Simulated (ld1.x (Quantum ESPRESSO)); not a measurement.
**PBE RRKJ dataset for Np, scalar-relativistic all-electron reference.**

The input file (ld1.x (Quantum ESPRESSO) 7.5):

```
&input
   title='Np', zed=93., rel=1, dft='PBE', iswitch=3,
   config='[Rn] 5f4 6d1 7s1 7p0',
   nld=4, rlderiv=4.10, eminld=-4.0, emaxld=5.0, deld=0.02
 /
 &inputp
   pseudotype=2, tm=.false., lloc=1,
   nlcc=.false.,
   file_pseudopw='Np.UPF', file_wfcaegen='ae.wfc', file_wfcncgen='nc.wfc', file_beta='beta', file_chi='chi'
 /
4
7S  1  0   1.00   0.00  2.55  2.55  0.0
6D  3  2   1.00   0.00  3.80  3.80  0.0
5F  4  3   4.00   0.00  1.75  1.75  0.0
6P  2  1   6.00   0.00  1.95  1.95  0.0
 &test
   configts(1)='5f4 6p6 6d1 7s1 7p0'
 /
```

Command:

```bash
ld1.x < Np.in > Np.out
```

Resulting log (shortened: banner, matrices, multipoles, cross overlaps and the repeated all-electron block are left out):

```
[... start of the log left out ...]
     s(2S/2S) =  1.000000  <r> =   0.0563  <r2> =    0.0038  r(max) =   0.0476
     s(2P/2P) =  1.000000  <r> =   0.0527  <r2> =    0.0034  r(max) =   0.0410
     s(3S/3S) =  1.000000  <r> =   0.1454  <r2> =    0.0242  r(max) =   0.1343
     s(3P/3P) =  1.000000  <r> =   0.1500  <r2> =    0.0261  r(max) =   0.1377
     s(4S/4S) =  1.000000  <r> =   0.3145  <r2> =    0.1116  r(max) =   0.2989
     s(4P/4P) =  1.000000  <r> =   0.3394  <r2> =    0.1307  r(max) =   0.3222
     s(3D/3D) =  1.000000  <r> =   0.1365  <r2> =    0.0218  r(max) =   0.1127
     s(5S/5S) =  1.000000  <r> =   0.6526  <r2> =    0.4757  r(max) =   0.6172
     s(5P/5P) =  1.000000  <r> =   0.7355  <r2> =    0.6068  r(max) =   0.6907
     s(4D/4D) =  1.000000  <r> =   0.3520  <r2> =    0.1425  r(max) =   0.3222
     s(6S/6S) =  1.000000  <r> =   1.4360  <r2> =    2.3029  r(max) =   1.3230
     s(5D/5D) =  1.000000  <r> =   0.8615  <r2> =    0.8426  r(max) =   0.7826
     s(4F/4F) =  1.000000  <r> =   0.3473  <r2> =    0.1411  r(max) =   0.2808
     s(6P/6P) =  1.000000  <r> =   1.7766  <r2> =    3.5510  r(max) =   1.5760
     s(5F/5F) =  1.000000  <r> =   1.3964  <r2> =    2.4238  r(max) =   1.0176
     s(6D/6D) =  1.000000  <r> =   2.9148  <r2> =    9.9152  r(max) =   2.2931
     s(7S/7S) =  1.000000  <r> =   3.7014  <r2> =   15.3429  r(max) =   3.2541
     s(7P/7P) =  1.000000  <r> =   4.9960  <r2> =   27.9619  r(max) =   4.3925

     ------------------------ End of All-electron run ------------------------

     --------------------- Generating NC pseudopotential ---------------------

      Generating local pot.: lloc=1, matching radius rcloc =   1.9500
     Message from routine compute phi:
     negative determinant

      ld=   0.633033 f2ae -0.608701 faenor  0.147201
           0        1294        1293   101.23054170707820

 %%%%%%%%%%%%%%%%%%%%%%%%%%%%%%%%%%%%%%%%%%%%%%%%%%%%%%%%%%%%%%%%%%%%%%%%%%%%%%
     Error in routine compute_chi (1):
     n is too large
 %%%%%%%%%%%%%%%%%%%%%%%%%%%%%%%%%%%%%%%%%%%%%%%%%%%%%%%%%%%%%%%%%%%%%%%%%%%%%%

     stopping ...
```

The run stopped because the Bessel-function wave could not be built (negative determinant in compute_phi), and the routine for χ then failed on it.

The run took about 0.18 s on one core of a shared server CPU.
